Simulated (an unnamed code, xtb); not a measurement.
System: CH₃OS (charge 0, doublet). SMILES: [S](=O)C

Atoms: C1, S2, O3, H4, H5, H6. Bonds: C1-S2, C1-H4, C1-H5, C1-H6, S2-O3.

Optimised bond lengths (Å) and angles (degrees) at several levels: GFN-FF with xtb; GFN1-xTB with xtb; GFN2-xTB with xtb; HF/def2-TZVP with the unnamed code; B3LYP-D3(BJ)/def2-TZVP with the unnamed code; PBE0/def2-TZVP with the unnamed code; MP2/def2-TZVP with the unnamed code.

```
coordinate  GFN-FF  GFN1-xTB  GFN2-xTB  HF/def2-TZVP  B3LYP-D3(BJ)/def2-TZVP  PBE0/def2-TZVP  MP2/def2-TZVP
----------  ------  --------  --------  ------------  ----------------------  --------------  -------------
C1-S2        1.766     1.806     1.833         1.793                   1.812           1.794          1.794
C1-H4        1.086     1.088     1.086         1.081                   1.090           1.091          1.091
C1-H5        1.086     1.086     1.084         1.083                   1.091           1.092          1.091
S2-O3        1.448     1.494     1.473         1.470                   1.501           1.492          1.474
S2-C1-H4     109.4     109.5     109.1         109.6                   109.3           109.4          108.6
S2-C1-H5     110.7     107.8     107.6         107.7                   107.8           107.9          109.0
H4-C1-H5     109.4     110.4     110.7         109.9                   110.2           110.1          110.6
H4-C1-H6     108.6     109.2     109.6         110.0                   110.0           109.9          109.6
C1-S2-O3      97.6     104.9     106.0         105.9                   106.3           106.5          107.0
```
